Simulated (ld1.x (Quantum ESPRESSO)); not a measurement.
# Pseudopotential generation for manganese (Mn): PAW, PBE, scalar-relativistic.

Mn (Z = 25), PAW, made with ld1.x (Quantum ESPRESSO) 7.5 (PBE, scalar-relativistic). Core [Ne], reference 3s2 3p6 3d5.5 4s1.5 4p0. Waves: 3s (bound): rcut 1.15, rcutus 1.35 bohr; 4s (bound): rcut 1.15, rcutus 1.35 bohr; 3p (bound): rcut 1.45, rcutus 1.80 bohr; 4p (bound, empty): rcut 1.45, rcutus 1.80 bohr; 3d (bound): rcut 1.65, rcutus 1.85 bohr; 3d channel at 3.85 Ry: rcut 1.65, rcutus 1.85 bohr. Local part: all-electron potential smoothed inside 1.10 bohr (lloc = -1). Core correction: Bessel-smoothed model core inside 0.60 bohr. Augmentation charge: BESSEL, radius 1.20 bohr.

Task: Does the generator finish with these settings?

Result: Yes, a potential is produced and its reference levels are reproduced.

Task: Is the overlap operator S = 1 + Σ q|β⟩⟨β| positive definite (Bessel basis up to 400 Ry)?

Result: No: its lowest eigenvalue is -2.531, in the p channel, so the generalised eigenproblem breaks down once the basis is large enough.

Task: Tests: 3s2 3p6 3d5 4s2 4p0; 3s2 3p6 3d5 4s1 4p0; 3s2 3p6 3d5 4s0 4p0; 3s2 3p6 3d4 4s0 4p0; 3s2 3p6 3d5 4s0 4p1; 3s2 3p6 3d5 4s1.5 4p0; 3s2 3p6 3d5 4s0 4p2. Which has the largest error in its energy relative to the reference configuration, and how large is it?

Result: 3s2 3p6 3d4 4s0 4p0, with -486 meV (all-electron minus pseudo) on +57.02 eV.

The ghost test of this file was not conclusive. Its overlap operator is not positive definite in a basis up to 400 Ry (lowest eigenvalue p -2.53), so the file is unfit for use: the generalised eigenproblem breaks down once the basis is large enough, and its test numbers describe a broken file.

Time and hardware: the calculation behind this took 2.5 s of wall time on one thread (processor not recorded).
